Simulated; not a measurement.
Reaction (redistribution): `[AlH2][BH]C[SeH]` + `CBCO` → `OC[BH][AlH2]` + `CBC[SeH]`

Calculated with an electronic-structure code (gas phase, PBE0-D4/def2-TZVP geometries, no zero-point term in ΔE). CCSD(T)/CBS is the MP2 limit (def2-TZVPP, def2-QZVPP) plus CCSD(T) − MP2 in def2-TZVPP, frozen cores. DFT in def2-TZVPP. For Se outer-core shells are correlated without core-valence functions, which leaves a few kJ/mol of doubt a bond. Scalar relativity is left out up to krypton. One conformer a species, not always the lowest. Close contacts that the SMILES don't draw, and that count in the energies: Se···Al 2.75 Å in `[AlH2][BH]C[SeH]`; Se···B 2.35 Å in `CBC[SeH]`.

```
           species  ωB97X-V energy (Eh)
`[AlH2][BH]C[SeH]`          -2710.24946
            `CBCO`           -180.49823
    `OC[BH][AlH2]`           -384.13057
        `CBC[SeH]`          -2506.61569
```

(1) Work out ΔE.

Largest T1 diagnostic among the species: 0.011.

## Answers

(1) ΔE = (-384.13057) + (-2506.61569) − (-2710.24946) − (-180.49823) = 0.00143 Eh = +0.04 eV. CCSD(T)/CBS gives -0.01 eV.

In def2-TZVPP, CCSD(T) changes the Hartree–Fock value by −0.07 eV (the triples alone add −0.01 eV) and MP2 changes it by −0.11 eV.

Wall times of runs on species here (10 to 11 atoms): PBE0-D4/def2-TZVPP single point (4 runs), 2.6 to 3.3 s each; PBE0-D4/def2-TZVP vibrational analysis (3 runs), 2 to 2.5 min each. They ran on 2 to 4 threads of Arm Neoverse V2. The hosts were shared with other jobs. The program was a development build.
